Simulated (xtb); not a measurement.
CHOS (SMILES [OH+]=C=S), charge +1, singlet, from a rough starting geometry.

xtb was given this input:
```
$ xtb mol.xyz --gfn 2 --chrg 1 --opt vtight --json

# file mol.xyz
4

O     -0.15441746     0.10273321    -0.85432162
C     -0.15755424     0.08316570     0.33218205
S     -0.08733704     0.10263135     1.91448544
H      0.51949600    -0.28932853    -1.46756185
```

Problem. What does this run give for the HOMO-LUMO gap, total energy at the end of the optimisation?

Solution. 
| Quantity | Value |
|---|---|
| HOMO-LUMO gap | 3.94 eV |
| total energy at the end of the optimisation | -9.439953 Ha |
